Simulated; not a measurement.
Reactions of `BOC[SiH2]C`.

Gas-phase electronic energies from the program, PBE0-D4/def2-TZVP geometries. CCSD(T)/CBS adds triple-zeta CCSD(T) − MP2 to the extrapolated MP2 energy (def2 sets, frozen cores). This one scheme is used for every species. Functionals use def2-TZVPP. Triplets are unrestricted, without spin–orbit coupling. For As, Br outer-core shells are correlated without core-valence functions, which leaves a few kJ/mol of doubt a bond. Scalar relativity is left out up to krypton. Each species was taken in one conformer, which may not be the lowest.

```json
{"reaction": "`BOC[SiH2]C` → `BOC[SiH3]` + `[CH2]` (triplet)", "B2PLYP (eV)": "4.87", "MP2/CBS(def2) (eV)": "5.14", "ωB97M-V (eV)": "5.02", "CCSD/CBS(def2) (eV)": "4.86", "CCSD(T)/CBS(def2) (eV)": "4.98"}
{"reaction": "`BOC[SiH2]C` → `BC(O)[SiH2]C`", "B2PLYP (eV)": "1.43", "MP2/CBS(def2) (eV)": "1.35", "ωB97M-V (eV)": "1.34", "CCSD/CBS(def2) (eV)": "1.38", "CCSD(T)/CBS(def2) (eV)": "1.36"}
{"reaction": "`BOC[SiH2]C` → `B[SiH2]COC`", "B2PLYP (eV)": "2.69", "MP2/CBS(def2) (eV)": "2.79", "ωB97M-V (eV)": "2.71", "CCSD/CBS(def2) (eV)": "2.65", "CCSD(T)/CBS(def2) (eV)": "2.67"}
{"reaction": "`BOC[SiH2]C` + H₂ → `BOC[SiH3]` + CH₄", "B2PLYP (eV)": "-0.31", "MP2/CBS(def2) (eV)": "-0.18", "ωB97M-V (eV)": "-0.23", "CCSD/CBS(def2) (eV)": "-0.27", "CCSD(T)/CBS(def2) (eV)": "-0.23"}
{"reaction": "`BOC[SiH2]C` + H–F → `BOCF` + `C[SiH3]`", "B2PLYP (eV)": "0.33", "MP2/CBS(def2) (eV)": "0.57", "ωB97M-V (eV)": "0.38", "CCSD/CBS(def2) (eV)": "0.45", "CCSD(T)/CBS(def2) (eV)": "0.48"}
{"reaction": "`BOC[SiH2]C` + HBr → `BOC[SiH2]Br` + CH₄", "B2PLYP (eV)": "-1.05", "MP2/CBS(def2) (eV)": "-1.14", "ωB97M-V (eV)": "-1.04", "CCSD/CBS(def2) (eV)": "-1.07", "CCSD(T)/CBS(def2) (eV)": "-1.07"}
{"reaction": "`BOC[SiH2]C` → `B[SiH](C)CO`", "B2PLYP (eV)": "1.95", "MP2/CBS(def2) (eV)": "1.92", "ωB97M-V (eV)": "1.91", "CCSD/CBS(def2) (eV)": "1.85", "CCSD(T)/CBS(def2) (eV)": "1.86"}
{"reaction": "`BOC[SiH2]C` + `[AsH3]` → `C[SiH2]C[AsH2]` + `BO`", "B2PLYP (eV)": "-0.72", "MP2/CBS(def2) (eV)": "-0.92", "ωB97M-V (eV)": "-0.74", "CCSD/CBS(def2) (eV)": "-0.79", "CCSD(T)/CBS(def2) (eV)": "-0.80"}
{"reaction": "`BOC[SiH2]C` + H₂O → `BOCO` + `C[SiH3]`", "B2PLYP (eV)": "0.33", "MP2/CBS(def2) (eV)": "0.50", "ωB97M-V (eV)": "0.37", "CCSD/CBS(def2) (eV)": "0.43", "CCSD(T)/CBS(def2) (eV)": "0.44"}
{"reaction": "`BOC[SiH2]C` → `BOCC` + `[SiH2]`", "B2PLYP (eV)": "2.52", "MP2/CBS(def2) (eV)": "2.79", "ωB97M-V (eV)": "2.56", "CCSD/CBS(def2) (eV)": "2.52", "CCSD(T)/CBS(def2) (eV)": "2.58"}
```

Largest T1 diagnostic: 0.014, for `[SiH2]`.

Wall times of runs on species here (2 to 14 atoms): PBE0-D4/def2-TZVPP single point (20 runs), 0.05 to 3.9 s each; B97M-V/def2-TZVPP single point (16 runs), 0.15 to 13 s each; wB97M-V/def2-TZVPP single point (20 runs), 0.15 to 15 s each; PBE0-D4/def2-TZVP vibrational analysis (16 runs), 0.15 s to 3.7 min each; PBE0-D4/def2-TZVP relaxation (20 runs), 0.15 to 72 s each; CCSD(T)/def2-TZVPP single point (20 runs), 0.1 s to 7.7 min each. They ran on 2 to 4 threads of various AMD EPYC, Arm Neoverse and Intel Xeon processors (where recorded). Some hosts were shared with other jobs. The program was a development build.
